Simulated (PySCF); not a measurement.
Compound: C₃H₂BrNO.
Structure used (GFN2-xTB), in Å, numbered top down from 1:
```
atom  x, y, z in Å
Br1    2.7699    0.0948    0.5532
C2     0.9465   -0.1147    0.2710
C3     0.0162    0.6958   -0.3172
C4    -1.1674   -0.0649   -0.1972
N5    -0.9383   -1.2002    0.4012
O6     0.3775   -1.2440    0.6988
H7     0.1607    1.6599   -0.7542
H8    -2.1562    0.1827   -0.5247
```

The closed-shell SCF was solved with PySCF and density fitting under several settings on one GFN2-xTB geometry (grid level 2 and gas phase unless stated).

```
                                                               settings  basis functions  SCF cycles      E (Eh)  HOMO (eV)  LUMO (eV)  dipole (D)
                                                          PBE0/pcSseg-1              136          12  -2818.7101      -7.66      -0.82        2.78
                                                      wB97X-D/def2-SVPD              160          13  -2819.0755      -9.48       0.86        2.80
B97-D/def2-TZVPP, damping 0.2 at the start, DIIS from the seventh cycle              231          24  -2820.8266      -6.41      -1.66        2.55
                                             KT3/pcSseg-1, grid level 1              136          12  -2832.1355      -6.50      -1.67        2.56
                   mPW1PW91/STO-3G, start guess sap, level shift 0.1 Eh               45          13  -2788.4984      -5.43       2.15        2.05
```

Problem. Estimate the rows for these settings: (1) KT3/def2-SVPD; (2) KT2/6-311G**, level shift 0.1 Eh; (3) HCTH407/def2-SVPD, IEF-PCM chloroform.

Solution. 
```
                             settings  basis functions  SCF cycles      E (Eh)  HOMO (eV)  LUMO (eV)  dipole (D)
                        KT3/def2-SVPD              160          13  -2831.9477      -6.56      -1.80        2.60
     KT2/6-311G**, level shift 0.1 Eh              146          12  -2833.4595      -6.41      -1.58        2.56
HCTH407/def2-SVPD, IEF-PCM chloroform              160          13  -2820.4644      -6.64      -1.92        3.28
```

Problem. Over all rows, what range does the HOMO–LUMO gap span?

Solution. From 4.72 eV (HCTH407/def2-SVPD, IEF-PCM chloroform) to 10.34 eV (wB97X-D/def2-SVPD). The functional of the narrowest has no exact exchange, that of the widest range-separated exact exchange.

Problem. And the dipole moment?

Solution. From 2.05 D (mPW1PW91/STO-3G, start guess sap, level shift 0.1 Eh) to 3.28 D (HCTH407/def2-SVPD, IEF-PCM chloroform); the largest is 1.60 times the smallest, and the median is 2.58 D.

Problem. Compare two rows with the functional KT3: KT3/pcSseg-1, grid level 1 and KT3/def2-SVPD. Which energy is lower, and by how much?

Solution. KT3/pcSseg-1, grid level 1 (136 functions) lies 0.1878 Eh or 118 kcal/mol below KT3/def2-SVPD (160 functions). The smaller set gives the lower energy; the two sets aren't nested, so the variational bound doesn't order them by size.

B97-D and wB97X-D ran without the empirical dispersion term, which would shift the total energy alone. Cycle counts include a coarse-grid stage where the run had one. All basis functions are spherical, in the Pople sets too. KT2 and KT3 were designed for NMR shieldings or shifts; total energies of different functionals aren't comparable. The species at its GFN2-xTB geometry.

Timing: 8 timed runs behind this (inputs of 8 atoms) needed 4.6 to 53 s of wall time each (median 13 s), on one thread of Arm Neoverse V2 (where recorded). Among them: mPW1PW91/STO-3G indirect spin-spin coupling, 4.6 s; KT3/pcSseg-1 NMR shielding, 9.3 s; PBE0/pcSseg-1 NMR shielding, 12 s; KT2/6-311G** NMR shielding, 13 s; TDDFT wB97X-D/def2-SVPD, 23 s; B97-D/def2-TZVPP indirect spin-spin coupling, 53 s. Each time covers all that its run computed. Some hosts were shared with other jobs, which can slow a run.
